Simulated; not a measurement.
Reactions of C$_{2}$H$_{7}$NSi (`NC=C[SiH3]`).

Calculated with an electronic-structure code (gas phase, PBE0-D4/def2-TZVP geometries, no zero-point term in ΔE). CBS: MP2 limit from def2 TZ/QZ plus the TZ coupled-cluster correction, frozen cores. This one scheme is used for every species. Double bonds are as drawn, so ΔE can hold a change between cis and trans. Functionals use def2-TZVPP. One conformer a species, not always the lowest. Close contacts that the SMILES don't draw, and that count in the energies: Cl···B 2.32 Å in `CB([SiH3])CCl`; Si···N 2.31 Å in `C1NC[SiH2]1`.

| reaction | ωB97X-V (eV) | r2SCAN-D4 (eV) | PBE-D4 (eV) | PBE0-D4 (eV) | CCSD(T)/CBS(def2) (eV) |
| --- | --- | --- | --- | --- | --- |
| `N/C=C/[SiH3]` → `CN1C[SiH2]1` | 0.68 | 0.75 | 0.71 | 0.70 | 0.74 |
| `N/C=C/[SiH3]` + `CB(F)CCl` → `CB([SiH3])CCl` + `N/C=C\F` | 2.61 | 2.62 | 2.43 | 2.54 | 2.65 |
| `N/C=C/[SiH3]` + H–F → `F/C=C/[SiH3]` + NH₃ | 0.29 | 0.33 | 0.36 | 0.39 | 0.36 |
| `N/C=C/[SiH3]` + H₂O → `O/C=C/[SiH3]` + NH₃ | 0.14 | 0.15 | 0.17 | 0.19 | 0.18 |
| `N/C=C/[SiH3]` → `C1NC[SiH2]1` | 0.51 | 0.68 | 0.61 | 0.54 | 0.60 |
| `N/C=C/[SiH3]` + `[SiH3]Cl` → `N/C=C/[SiH2]Cl` + SiH₄ | -0.16 | -0.17 | -0.18 | -0.17 | -0.15 |

Largest T1 diagnostic: 0.013, for `O/C=C/[SiH3]`.

Wall-clock times of runs on species here (2 to 13 atoms): PBE-D4/def2-TZVPP single point (14 runs), 0.2 to 5.5 s each; CCSD(T)/def2-TZVPP single point (14 runs), 0.25 s to 7 min each. They ran on 2 to 4 threads of various AMD EPYC, Arm Neoverse and Intel Xeon processors (where recorded). Some hosts were shared, so the times are rough. The program was a development build.
